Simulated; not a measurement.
Values are calculated unless marked as measured or tabulated.
Question: All-electron atom: Pu2+ in [Rn] 5f5 6f1 (not the ground configuration). Code: a radial shooting solver on a logarithmic mesh with Libxc functionals. Model: scalar-relativistic Kohn-Sham, BLYP, spin-polarised, spherical densities, point nucleus; open shells are filled with parallel spins first (spin-orbit coupling, left out, can overturn this in heavy ions). Some entries of the table are withheld. Estimate them.

orbital  occ.  eigenvalue (hartree)  <r^2> (bohr^2)  <1/r> (bohr^-1)
1s down     1             -4499.676       0.0002455            128.1
1s up       1             -4499.676       0.0002455            128.1
2s up       1             -848.8861        0.003659            30.17
2s down     1             -848.8857        0.003659            30.17
2p up       3             -699.2840        0.003316            24.83
2p down     3             -699.2835        0.003316            24.83
3s up       1             -216.3777         0.02345            11.09
3s down     1             -216.3584         0.02345            11.09
3p up       3             -175.1017         0.02540            9.597
3p down     3             -175.0815         0.02540            9.598
3d up       5             -140.6424         0.02119            8.882
3d down     5             -140.6266         0.02118            8.883
4s up       1             -56.38254          0.1078            4.846
4s down     1             -56.36977          0.1078            4.845
4p up       3             -42.92136          0.1267            4.233
4p down     3             -42.91074          0.1267            4.233
4d up       5             -29.83997          0.1378            3.824
4d down     5             -29.82829          0.1378            3.824
4f up       7             -16.12490          0.1354            3.483
4f down     7             -16.10627          0.1353            3.483
5s up       1             -13.23997          0.4566            2.199
5s down     1             -13.17688          0.4547            2.205
5p up       3              -9.04093          0.5836            1.889
5p down     3              -8.95786          0.5807            1.895
5d up       5              -4.74280          0.8059            1.572
5d down     5              -4.64115          0.8022            1.579
6s up       1              -2.61060           2.169           0.9475
6s down     1              -2.51134           2.204           0.9390
6p up       3                   (1)           3.271           0.7563
6p down     3                   (2)           3.374           0.7431
5f up       5              -0.88161           2.006            1.027
5f down     0              -0.78015           2.144            1.010
6f up       1              -0.22802           37.36           0.2097

Answer: 
(1) 6p up eigenvalue (hartree): -1.58508
(2) 6p down eigenvalue (hartree): -1.51015

Time and hardware: the calculation behind this needed 0.54 s (wall time) on one thread (processor not recorded).
